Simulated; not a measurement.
A set of 12 reactions (ligand exchange), with CCSD(T)/CBS values in kJ/mol:

```json
{"reaction": "`CC1=C[CH]1[SnH3]` + `N[SiH3]` → `[SiH3][NH][SnH3]` + `CC1=CC1`", "ΔE": "-28.7"}
{"reaction": "`OB(S)[SiH2][SiH3]` + `[NH2][AlH2]` → `[AlH2][NH][SiH2][SiH3]` + `OBS`", "ΔE": "-59.2"}
{"reaction": "`[F][GeH]([Cl])[O][SiH3]` + NH₃ → `[NH2][GeH]([F])[Cl]` + `O[SiH3]`", "ΔE": "35.7"}
{"reaction": "`OBOCF` + H₂S → `OBS` + `OCF`", "ΔE": "58.0"}
{"reaction": "`[SiH3][NH][GaH][SiH3]` + HCl → `[SiH3][GaH][Cl]` + `N[SiH3]`", "ΔE": "-60.4"}
{"reaction": "`OC[SiH2]Cl` + `BN[SiH2][SiH3]` → `BN([SiH2][SiH3])[SiH2]Cl` + CH₃OH", "ΔE": "-68.7"}
{"reaction": "`Cl[SiH2][O][GeH3]` + `CN[SiH2]Cl` → `CN([SiH2]Cl)[SiH2]Cl` + `[OH][GeH3]`", "ΔE": "55.5"}
{"reaction": "`NC(N)(O)[SiH3]` + HBr → `[SiH3]Br` + `NC(N)O`", "ΔE": "-123.5"}
{"reaction": "`C[SiH2][NH][SnH3]` + `OB[SiH3]` → `C[SiH2]OB[SiH3]` + `[NH2][SnH3]`", "ΔE": "-24.6"}
{"reaction": "`[SiH3][CH2][GeH2][Cl]` + HBr → `[Cl][GeH2][Br]` + `C[SiH3]`", "ΔE": "-77.1"}
{"reaction": "`[CH3][In]([F])[O][Si](O)(O)O` + `O[SiH2]O` → `O[SiH2]O[Si](O)(O)O` + `[CH3][In]([OH])[F]`", "ΔE": "34.2"}
{"reaction": "`[CH3][Al]([Cl])[Br]` + HBr → `[Cl][Al]([Br])[Br]` + CH₄", "ΔE": "-152.6"}
```

Calculated with an electronic-structure code (gas phase, PBE0-D4/def2-TZVP geometries, no zero-point term in ΔE). CBS: MP2 limit from def2 TZ/QZ plus the TZ coupled-cluster correction, frozen cores. This one scheme is used for every species. DFT in def2-TZVPP. B3LYP here is the variant with VWN-RPA as its local correlation; programs differ in this. def2 core potentials past Kr. For Br, Ga, Ge, In, Sn outer-core shells are correlated without core-valence functions, which leaves a few kJ/mol of doubt a bond. Scalar relativity is left out up to krypton. One conformer a species, not always the lowest. Close contacts that the SMILES don't draw, and that count in the energies: O···In 2.38 Å in `[CH3][In]([F])[O][Si](O)(O)O`.

(1) Give the mean, mean absolute and largest difference (level minus CCSD(T)/CBS, kJ/mol) for: PBE-D4, PBE0-D4, B2PLYP, PBE, r2SCAN, B3LYP, HF/def2-TZVPP, MP2/def2-TZVPP, SCS-MP2/def2-TZVPP, CCSD/def2-TZVPP, CCSD(T)/def2-TZVPP, HF/def2-QZVPP, HF/CBS(def2), CCSD/CBS(def2). (Best estimate.)

The largest T1 diagnostic in the set is 0.016, for `[CH3][In]([OH])[F]` (customary mark 0.02).

CCSD(T)/CBS is a level of theory with its own doubt, and the functionals carry their triple-zeta basis error, so these figures describe this set and don't rank the functionals.

Results:

(1) The calculation gave: 
```
             level  mean  mean absolute  largest
            PBE-D4   1.3            8.6     16.2
           PBE0-D4  -0.8            5.6      9.9
            B2PLYP  -2.3            5.2    -11.1
               PBE   0.5            9.7     22.7
            r2SCAN  -1.0            4.9    -11.7
             B3LYP  -2.8            8.3    -16.7
     HF/def2-TZVPP  -9.3           16.1    -28.1
    MP2/def2-TZVPP  -1.1            1.9     -5.1
SCS-MP2/def2-TZVPP  -1.8            2.9     -8.4
   CCSD/def2-TZVPP  -0.3            2.4      4.8
CCSD(T)/def2-TZVPP   0.9            1.6      4.1
     HF/def2-QZVPP  -9.3           16.8    -27.5
      HF/CBS(def2)  -9.3           16.9    -27.5
    CCSD/CBS(def2)  -1.1            2.2     -4.9
```

Wall times of runs on species here (2 to 15 atoms): PBE-D4/def2-TZVPP single point (44 runs), 0.2 to 11 s each on 2 to 4 threads, plus one NVIDIA H100 GPU for 5 of the runs; PBE0-D4/def2-TZVPP single point (44 runs), 0.2 to 10 s each on 2 to 4 threads, plus one NVIDIA H100 GPU for 5 of the runs; MP2/def2-QZVPP single point (31 runs), 3.9 to 40 s each on 2 to 4 threads, plus one NVIDIA H100 GPU for 6 of the runs; CCSD(T)/def2-TZVPP single point (44 runs), 0.25 s to 10 min each on 2 to 4 threads, plus one NVIDIA H100 GPU for 8 of the runs; PBE0-D4/def2-TZVP relaxation (44 runs), 0.6 s to 5.7 min each on 2 to 4 threads, plus one NVIDIA H100 GPU for 5 of the runs; PBE0-D4/def2-TZVP vibrational analysis (34 runs), 1.5 s to 7.6 min each on 2 to 4 threads, plus one NVIDIA H100 GPU for one of the runs. They ran on various AMD EPYC, Arm Neoverse and Intel Xeon processors (where recorded). Some hosts and some GPUs were shared, and the program was a development build.
